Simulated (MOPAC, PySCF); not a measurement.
[Zr(OCH3)4], neutral singlet in the gas phase. 

Cartesian coordinates (Å):
```xyz
21

Zr     0.4014     0.1655    -0.3613
O      2.2298     0.3432    -1.0007
C      3.5384     0.4678    -1.4516
H      4.0416     1.3550    -1.0010
H      3.5776     0.5880    -2.5594
H      4.1462    -0.4298    -1.1908
O     -0.8241     0.2522    -1.8693
C     -1.6942     0.3168    -2.9511
H     -2.4047     1.1704    -2.8518
H     -2.3008    -0.6144    -3.0417
H     -1.1421     0.4510    -3.9104
O      0.0052     1.6097     0.8800
C     -0.2801     2.6416     1.7661
H      0.5877     3.3327     1.8790
H     -0.5303     2.2502     2.7798
H     -1.1483     3.2487     1.4180
O      0.1945    -1.5433     0.5447
C      0.0404    -2.7641     1.1906
H     -0.7364    -3.3920     0.6949
H     -0.2688    -2.6265     2.2531
H      0.9909    -3.3470     1.1917
```
Charge 0, spin multiplicity 1.

All levels are single points at this geometry (PBE-D3(BJ)/def2-SVP); Pople sets use spherical d functions. Orbital energies aren't observables, and empty levels follow the basis.

PM7 in MOPAC gives dipole (D) = 0.00.

Problem. Estimate the dipole (D) from each of these levels: B3LYP-D3(BJ)/def2-TZVP in PySCF; TPSSh-D3(BJ)/def2-TZVP in PySCF; B3LYP/6-31G* (LANL2DZ on Zr) in PySCF; SVWN5/6-31G* (LANL2DZ on Zr) in PySCF; HF/6-31G* (LANL2DZ on Zr) in PySCF.

Solution. 
```json
[
 {"level": "B3LYP-D3(BJ)/def2-TZVP in PySCF", "dipole (D)": "0.00"},
 {"level": "TPSSh-D3(BJ)/def2-TZVP in PySCF", "dipole (D)": "0.00"},
 {"level": "B3LYP/6-31G* (LANL2DZ on Zr) in PySCF", "dipole (D)": "0.00"},
 {"level": "SVWN5/6-31G* (LANL2DZ on Zr) in PySCF", "dipole (D)": "0.00"},
 {"level": "HF/6-31G* (LANL2DZ on Zr) in PySCF", "dipole (D)": "0.00"}
]
```
